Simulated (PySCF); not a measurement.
**Unknown compound**

An unknown has the formula C$_{3}$H$_{9}$N$_{3}$Si$_{2}$. Its calculated NMR data are:

1H NMR (600 MHz, computed): δ 10.29 (br s, 1H), 8.12 (s, 1H), 4.88 (t, 2H), 4.04 (t, 3H), 0.35 (m, 2H).

13C{1H} NMR (computed): δ 156.4 (CH), 154.0 (C), -15.1 (CH2).

Non-relativistic Hamiltonian, a single conformation, no solvent, one averaged value for each set of equivalent atoms. Coordinates at the GFN2-xTB level; shieldings: GIAO PBE0/pcSseg-1; PySCF 2.14.

Referencing at the same level of theory: TMS for 1H (σ = 31.72 ppm) and 13C (σ = 186.93 ppm).

Q: Which of these isomers gave the spectra?
A. N#C[Si](N)(N)[SiH]1CC1
B. [SiH3]C[SiH2]c1ncn[nH]1
C. C=CN([SiH3])[Si@H](N)C#N
D. C=N[Si@@](C)(N)[SiH2]C#N

A: B. 

1. Rings plus π bonds: 3 (1 ring in the answer).
2. 3 carbon signals for 3 carbons: no two carbons are equivalent.
3. Carbon types of the structure: 1 × C, 1 × CH, 1 × CH2, leaving 6 H on heteroatoms.
4. δC 156.4: aromatic CH between two ring heteroatoms.
5. δC 154.0: substituted aromatic carbon next to a ring nitrogen.
6. δH 10.29: hydrogen on a pyrrole-type ring nitrogen; labile proton, position sensitive to the medium.
7. δH 8.12: hydrogen on an aromatic CH between two ring heteroatoms; ring-current deshielding.
8. δH 0.35: hydrogen on an sp3 CH2 bonded to 2 Si; an electropositive neighbour shields it, as in TMS itself.

The others: C=N[Si@@](C)(N)[SiH2]C#N would give 5 signals for carbon-bound and other non-exchanging H, not 4; N#C[Si](N)(N)[SiH]1CC1 would give 2 carbon signals, not 3; C=CN([SiH3])[Si@H](N)C#N would give 5 signals for carbon-bound and other non-exchanging H, not 4.

OH and NH positions are those of a molecule without intermolecular hydrogen bonds; in solution they move with solvent, concentration and temperature, and exchange usually removes their couplings. Shifts are as computed. Against solution values, carbons near 30 ppm lie about +3 ppm off and those near 130 ppm about +5 ppm. Of 1211 compounds with measured shifts, 218 miss one by over three times the rms of a fit or turn the order of signals round; such compounds aren't used in these exercises. No couplings were computed; multiplicities are counted from neighbouring protons, with m where these are inequivalent, close in shift, in a saturated or five-membered ring or joined by F or P, and br s for small geminal =CH2 splittings.

Timing: 4 timed runs behind this (PBE0/pcSseg-1 NMR shielding; inputs of 17 atoms) took 57 s to 1.8 min of wall time each, on one thread of Arm Neoverse N1 or Intel Xeon at 2.5 GHz. The hosts were shared, so the times are rough.
